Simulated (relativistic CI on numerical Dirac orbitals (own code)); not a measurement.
**Level scheme of Cn19+**

These numbers are calculated, not measured: Dirac-Coulomb-Breit CI, separate exchange-only KLI orbitals for each configuration, QED by a radiative potential, unscaled Slater integrals (own radial code, finite nucleus).

CI space (outside the closed core [Xe] 4f14 5d10 6p6): 5f7 6s2, 5f9, 5f8 6s, 5f6 6s2 7s, 5f5 6s2 7s2, 5f7 7s2. Levels of other configurations are missing.

The lowest level is 5f7 6s2 6P°_7/2, with 25 % of that term; Hund's rules for 5f7 6s2 give 8S° with J = 7/2, of which the calculation keeps J, while another term leads.

```csv
No.,Configuration,Term,J,E (eV),%,Landé g,Lifetime (s)
1,5f7 6s2,6P°,7/2,0.0000,25,1.477,
2,5f7 6s2,8S°,7/2,4.3996,28,1.269,4.01e-04
3,5f7 6s2,4D°,5/2,7.3308,20,1.315,1.80e-04
4,5f7 6s2,4H°,9/2,7.5451,23,1.130,4.14e-04
5,5f7 6s2,4K°,17/2,8.5481,32,1.115,
6,5f7 6s2,4H°,7/2,8.6665,16,1.160,5.22e-04
7,5f7 6s2,6I°,11/2,9.2158,20,1.093,1.80e-02
8,5f7 6s2,6P°,3/2,9.2722,29,1.818,8.32e-03
9,5f7 6s2,4H°,13/2,9.6761,20,1.093,9.63e-01
10,5f7 6s2,6F°,9/2,10.1369,15,1.138,2.03e-03
11,5f7 6s2,6I°,15/2,10.5613,27,1.135,1.29e-02
12,5f7 6s2,4D°,7/2,11.2352,24,1.272,1.64e-04
13,5f7 6s2,6D°,5/2,11.4225,19,1.092,6.10e-04
14,5f7 6s2,6G°,11/2,11.6081,22,1.173,7.29e-03
15,5f7 6s2,4H°,13/2,12.5121,20,1.143,9.91e-03
16,5f7 6s2,4D°,3/2,12.7898,30,0.825,1.51e-03
17,5f7 6s2,4G°,7/2,12.8684,20,1.059,1.25e-03
18,5f7 6s2,6D°,9/2,13.1293,27,1.203,2.49e-04
19,5f7 6s2,4D°,1/2,13.8600,55,0.455,3.50e-02
20,5f7 6s2,6I°,17/2,13.9379,36,1.066,3.37e-04
21,5f7 6s2,6P°,5/2,13.9679,38,1.339,1.18e-04
22,5f7 6s2,6I°,11/2,14.2046,37,1.120,3.37e-04
23,5f7 6s2,6D°,7/2,14.3409,26,1.091,1.96e-04
24,5f7 6s2,4G°,9/2,14.3880,20,1.042,2.25e-03
25,5f7 6s2,6I°,13/2,14.7825,42,1.113,4.88e-04
26,5f7 6s2,6D°,3/2,14.9506,21,1.456,1.63e-04
27,5f7 6s2,6D°,1/2,15.1008,57,2.106,2.27e-04
28,5f7 6s2,6I°,15/2,15.1371,32,1.118,4.65e-04
29,5f7 6s2,2F°,5/2,15.8292,28,0.842,8.35e-04
30,5f7 6s2,4N°,19/2,15.8773,35,1.048,6.69e-04
31,5f7 6s2,4G°,9/2,16.0209,22,1.118,3.02e-04
32,5f7 6s2,2O°,23/2,16.1269,40,1.057,
33,5f7 6s2,4H°,13/2,16.1326,27,1.077,3.01e-04
34,5f7 6s2,6G°,7/2,16.2029,31,1.111,1.30e-04
35,5f7 6s2,4K°,11/2,16.3879,26,1.062,1.95e-04
36,5f7 6s2,6P°,3/2,16.6993,23,1.492,2.08e-04
37,5f7 6s2,4L°,15/2,16.9348,36,1.037,3.04e-04
38,5f7 6s2,4N°,21/2,17.0091,38,1.052,7.46e-02
39,5f7 6s2,4H°,11/2,17.0545,34,1.087,3.81e-04
40,5f7 6s2,6D°,5/2,17.0589,19,0.964,2.94e-04
41,5f7 6s2,6G°,9/2,17.2954,22,1.075,2.51e-04
42,5f7 6s2,6F°,5/2,17.4691,33,1.097,2.49e-04
43,5f7 6s2,6G°,11/2,17.7039,23,1.066,2.91e-04
44,5f7 6s2,4G°,7/2,17.7913,33,0.983,3.74e-04
45,5f7 6s2,2K°,15/2,18.0639,26,1.077,3.77e-04
46,5f7 6s2,4I°,13/2,18.0696,17,1.074,4.60e-04
47,5f7 6s2,6F°,3/2,18.0997,35,0.760,3.06e-04
48,5f7 6s2,4I°,15/2,18.1166,32,1.116,6.36e-04
49,5f7 6s2,2H°,9/2,18.2890,31,0.994,4.72e-04
50,5f7 6s2,4G°,7/2,18.3408,18,1.211,9.77e-05
51,5f7 6s2,4L°,17/2,18.4733,26,1.031,2.27e-03
52,5f7 6s2,2M°,19/2,18.6917,28,1.059,6.97e-03
53,5f7 6s2,2I°,13/2,18.7078,28,1.056,1.48e-03
54,5f7 6s2,4H°,9/2,18.7124,27,1.060,3.24e-04
55,5f7 6s2,4H°,11/2,18.7247,29,1.080,3.99e-04
56,5f7 6s2,6H°,7/2,18.8589,17,1.054,1.85e-04
57,5f7 6s2,4L°,17/2,18.8790,33,1.078,5.92e-04
58,5f7 6s2,2I°,13/2,18.9458,25,1.063,6.20e-04
59,5f7 6s2,4D°,3/2,19.0312,45,1.064,2.79e-04
60,5f7 6s2,4D°,1/2,19.0417,71,0.337,1.24e-03
61,5f7 6s2,4H°,7/2,19.3101,23,1.072,3.58e-04
62,5f7 6s2,4G°,5/2,19.3755,42,0.763,9.56e-04
63,5f7 6s2,2I°,11/2,19.8754,21,1.016,4.87e-04
64,5f7 6s2,4G°,9/2,19.9804,33,1.197,1.45e-04
65,5f7 6s2,4D°,5/2,19.9939,41,1.271,4.27e-04
66,5f7 6s2,2G°,7/2,20.1680,26,0.987,2.75e-04
67,5f7 6s2,2I°,13/2,20.2744,21,1.034,2.64e-04
68,5f7 6s2,4K°,15/2,20.4611,30,1.058,7.16e-04
69,5f7 6s2,2L°,17/2,20.6572,25,1.046,3.33e-04
70,5f7 6s2,4L°,19/2,20.8761,44,1.069,1.00e-03
```

Energies count from the lowest computed level; ° marks odd parity; lifetimes are radiative, by E1, M1, E2, M2 decay to levels of this space only; some are left blank where a channel outside the calculation adds to the decay or the decay crosses a small, uncertain gap.

The mean weight of the leading LS term, summed over parents, in these 70 levels is 29 %, and that of the leading jj configuration (from the same eigenvectors) 79 %, so jj coupling describes them better and the LS labels are nominal.

At this charge energies of transitions that change n are usually good to better than 1 %, and those within a shell (Δn = 0) to a few per cent. Terms inside the open d or f shell come out 10 to 20 % too wide with unscaled integrals.

LS names give the leading component of a level, which can be under half, so a name can repeat, a term be missing and a line seem to break the LS rules.

Cost: the calculation behind this took 1.1 s (wall time) on one thread (processor not recorded).
